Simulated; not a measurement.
Reactions of CH₇BSSi, SMILES `[SiH3]CBS`.

Gas-phase electronic energies from the program, PBE0-D4/def2-TZVP geometries. CCSD(T)/CBS is the MP2 limit (def2-TZVPP, def2-QZVPP) plus CCSD(T) − MP2 in def2-TZVPP, frozen cores. This one scheme is used for every species, atoms too. No spin–orbit coupling; open shells (•) take unrestricted orbitals. Spin–orbit coupling would lower the free atoms: a little for B, C, S, Si. One conformer a species, not always the lowest.

```tsv
reaction	CCSD/CBS(def2) (kJ/mol)	HF/CBS(def2) (kJ/mol)
`[SiH3]CBS` + H₂S → `SBS` + `C[SiH3]`	-57	-60
`[SiH3]CBS` + `CCSS` → `CCSS[SiH3]` + `CBS`	-49	-49
`[SiH3]CBS` → B• + C• + 7 H• + S• + Si•	3698	2880
`[SiH3]CBS` + `BO` → `BOCBS` + SiH₄	103	89
`[SiH3]CBS` + `BCS` → `BCSC[SiH3]` + `BS`	62	63
`[SiH3]CBS` + `O[SiH2]O` → `O[SiH2]OC[SiH3]` + `BS`	137	121
`[SiH3]CBS` + `C=N` → `C=NBC[SiH3]` + H₂S	-10	-10
`[SiH3]CBS` → `CBS` + `[SiH2]`	239	220
`[SiH3]CBS` + ethane → `CCCBS` + SiH₄	56	58
`[SiH3]CBS` → `BS[SiH2]C`	-40	-43
```

Problem. Give the CCSD(T)/CBS values in the same order. (An estimate is asked.)

Solution. The calculation gave: -58, -50, 3740, 104, 61, 139, -9, 245, 56, -40 kJ/mol.

Largest T1 diagnostic: 0.015, for `BOCBS`.

Wall times of runs on species here (3 to 14 atoms): PBE0-D4/def2-TZVPP single point (21 runs), 0.25 to 12 s each; PBE0-D4/def2-TZVP vibrational analysis (17 runs), 0.9 s to 9.5 min each. They ran on 2 to 4 threads of various AMD EPYC, Arm Neoverse and Intel Xeon processors (where recorded). Some hosts were shared with other jobs. The program was a development build.
